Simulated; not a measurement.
Polarisabilities and homonuclear dispersion coefficients (atomic units). All-electron calculation, scalar-relativistic Kohn-Sham, exchange-only LDA, spin-polarised, spherical densities, finite nucleus; open shells are filled with parallel spins first (spin-orbit coupling, left out, can overturn this in heavy ions); Fermi nuclear charge, rms radius of each element as measured or else 0.836 A^(1/3) + 0.57 fm. Program: a radial shooting solver on a logarithmic mesh with Libxc functionals. Response by self-consistent Sternheimer equations with the Hartree and adiabatic exchange-only LDA kernel, the relativistic mass of each level held fixed and spin-orbit coupling left out. For heavy and open-shell atoms this level of theory can miss by tens of per cent. "Uncoupled" leaves out the induced potential. Quadrupole and octupole values are given only where no p, d or f shell is open.

| species | configuration | alpha1 (bohr^3) | alpha1, uncoupled | alpha2 (bohr^5) | alpha3 (bohr^7) | C6 | C8 | recommended alpha1 |
|---|---|---|---|---|---|---|---|---|
| Ba2+ | [Xe] | 10.96 | 18.70 | 49.41 | 427.4 | 81.16 | 1958 | - |
| B+ | [He] 2s2 | 10.94 | 20.94 | 32.35 | 212.2 | 30.06 | 596.6 | - |
| Ir | [Xe] 4f14 5d7 6s2 | 49.71 | 103.0 | - | - | 544.8 | - | 54 +/- 7 |
| Te | [Kr] 4d10 5s2 5p4 | 44.70 | 70.94 | - | - | 499.6 | - | 38 +/- 4 |
| Hs3+ | [Rn] 5f14 6d4 7s1 | 13.31 | 22.16 | - | - | 103.1 | - | - |
| At | [Hg] 6p5 | 44.98 | 74.50 | - | - | 565.3 | - | 42 +/- 4 |
| Am+ | [Rn] 5f7 7s1 | 60.78 | 116.3 | - | - | - | - | - |

Recommended values: Schwerdtfeger and Nagle, table of static dipole polarisabilities (2023 update), measured or computed.

Time and hardware: 7 timed runs behind this needed 0.21 to 5.5 s of wall time each (median 2.4 s), on one thread (processor not recorded).
